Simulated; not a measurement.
## Energy profile

The step: CH₄AlF ([CH3][AlH][F]) + H₂S → CH₄AlFS ([CH3][Al]([F])[SH]) + H₂; bonds formed: H2–H5; dative contacts that become bonds: Al1–S6; bonds broken: Al1–H2, H5–S6 (atoms numbered as in the saddle structure below).

Al1  (-0.065, -0.410, 0.353)
H2  (-1.395, -1.039, -0.500)
C3  (1.506, -0.051, -0.716)
F4  (-0.040, -1.067, 1.875)
H5  (-1.780, 0.055, -0.236)
S6  (-1.579, 1.462, 0.446)
H7  (1.241, 0.423, -1.665)
H8  (2.052, -0.970, -0.945)
H9  (2.191, 0.618, -0.187)
H10  (-2.131, 0.979, 1.574)
(Å)

Electronic energies by CCSD(T) at an estimated basis limit (MP2 extrapolated from triple and quadruple zeta, plus CCSD(T) − MP2 in triple zeta), on PBE0-D4/def2-TZVP structures; CH$_{6}$AlFS, singlet; no counterpoise correction. Program: an electronic-structure code. Basis: def2-TZVPP and def2-QZVPP. Cores are frozen in the correlated methods. Extrapolation: Hartree–Fock as exp(−7.88 √X), correlation as X^−2.97.

Q: Give the profile in kcal/mol, counted from the separated reactants. (Judge from chemistry; the value comes from the calculation.)

A: By the calculation:
```csv
point,kcal/mol
"separated: CH$_{4}$AlF (linked as [CH3][AlH][F]; Al1, H2, C3, F4, H7, H8, H9; singlet) + H$_{2}$S (H5, S6, H10; singlet)",0.00
start structure,-12.21
saddle,3.10
end structure,-25.63
"separated: CH$_{4}$AlFS (linked as [CH3][Al]([F])[SH]; Al1, C3, F4, S6, H7, H8, H9, H10; singlet) + H$_{2}$ (H2, H5; singlet)",-24.17
```

T1 diagnostic: at most 0.012.

Exchanges of this kind with a chalcogen hydride build sulfide and selenide films.

For scale, one of the runs: CCSD(T)/def2-TZVPP, 230 basis functions (an equivalent command: `dft run in.yaml --threads 4`). Hardware: 4 CPU threads, shared host. Wall time 84 s; peak host memory 3.8 GiB.
